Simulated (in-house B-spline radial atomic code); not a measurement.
Ionisation energies along the 37-electron series, configuration [Kr] 4d1, as differences of self-consistent energies. Dirac energy differences include first-order Breit, QED and recoil terms. NIST's values go from ground level to ground level; the uncertainty of those that are theory runs from under 0.1 % in few-electron ions to several per cent in heavy many-electron ones. Computed with an all-electron radial atomic-structure program (B-spline basis): Dirac-Hartree-Fock, average of the configuration, finite nuclei.

For ions that NIST doesn't list, the configuration is carried over from the isoelectronic series.

| ion | configuration after | ionisation energy (eV) | IE/(q+1)² (eV) | Breit and QED recoil part (eV) | tabulated value (eV) | tabulated kind | computed minus tabulated (eV) |
| --- | --- | --- | --- | --- | --- | --- | --- |
| Np56+ | [Ar] 3d10 4s2 4p6 | 3374.5 | 1.0386 | -2.2763 | 3413 | tabulated theory | -39 |
| Pu57+ | [Ar] 3d10 4s2 4p6 | 3485.4 | 1.0361 | -2.3928 | 3527 | tabulated theory | -42 |
| Am58+ | [Ar] 3d10 4s2 4p6 | 3598.2 | 1.0337 | -2.5132 | 3641 | tabulated theory | -43 |
| Cm59+ | [Ar] 3d10 4s2 4p6 | 3712.7 | 1.0313 | -2.6375 | 3758 | tabulated theory | -45 |
| Bk60+ | [Ar] 3d10 4s2 4p6 | ? | ? | ? | ? | tabulated theory | ? |
| Cf61+ | [Ar] 3d10 4s2 4p6 | ? | ? | ? | ? | tabulated theory | ? |
| Es62+ | [Ar] 3d10 4s2 4p6 | 4067.2 | 1.0247 | -3.0346 | 4120 | tabulated theory | -53 |
| Fm63+ | [Ar] 3d10 4s2 4p6 | 4189.0 | 1.0227 | -3.1753 | 4245 | tabulated theory | -56 |
| Md64+ | [Ar] 3d10 4s2 4p6 | 4312.6 | 1.0207 | -3.3203 | 4371 | tabulated theory | -58 |
| No65+ | [Ar] 3d10 4s2 4p6 | 4438.1 | 1.0188 | -3.4696 | 4500 | tabulated theory | -62 |
| Lr66+ | [Ar] 3d10 4s2 4p6 | 4565.3 | 1.017 | -3.6233 | 4630 | tabulated theory | -65 |
| Rf67+ | [Ar] 3d10 4s2 4p6 | 4694.5 | 1.0152 | -3.7815 | 4760 | tabulated theory | -66 |
| Db68+ | [Ar] 3d10 4s2 4p6 | 4825.4 | 1.0135 | -3.9442 | 4900 | tabulated theory | -75 |
| Sg69+ | [Ar] 3d10 4s2 4p6 | ? | ? | ? | ? | tabulated theory | ? |
| Bh70+ | [Ar] 3d10 4s2 4p6 | 5092.8 | 1.0103 | -4.2834 | 5170 | tabulated theory | -77 |
| Hs71+ | [Ar] 3d10 4s2 4p6 | 5229.3 | 1.0087 | -4.4602 | 5310 | tabulated theory | -81 |
| Mt72+ | [Ar] 3d10 4s2 4p6 | 5367.6 | 1.0072 | -4.6419 | 5450 | tabulated theory | -82 |
| Ds73+ | [Ar] 3d10 4s2 4p6 | 5507.8 | 1.0058 | -4.8285 | 5600 | tabulated theory | -92 |
| Rg74+ | [Ar] 3d10 4s2 4p6 | 5649.8 | 1.0044 | -5.0198 | - | - | - |

Problem. Fill in the row of Bk60+.

Solution. ionisation energy (eV): 3829.0; IE/(q+1)² (eV): 1.029; Breit and QED recoil part (eV): -2.7658; tabulated value (eV): 3877; computed minus tabulated (eV): -48.

Problem. Fill in the row of Cf61+.

Solution. ionisation energy (eV): 3947.2; IE/(q+1)² (eV): 1.0268; Breit and QED recoil part (eV): -2.8981; tabulated value (eV): 3998; computed minus tabulated (eV): -51.

Problem. Fill in the row of Sg69+.

Solution. ionisation energy (eV): 4958.2; IE/(q+1)² (eV): 1.0119; Breit and QED recoil part (eV): -4.1115; tabulated value (eV): 5030; computed minus tabulated (eV): -72.

Where a p, d or f electron is removed, the computed value is a mean over both j, so part of the spin-orbit splitting enters the gap to the tabulated one, beside averaging over terms, missing correlation and the tabulated value's own uncertainty.

Cost: 38 timed runs behind this needed 0.37 to 1.6 s of wall time each (median 0.62 s), on one thread (processor not recorded).
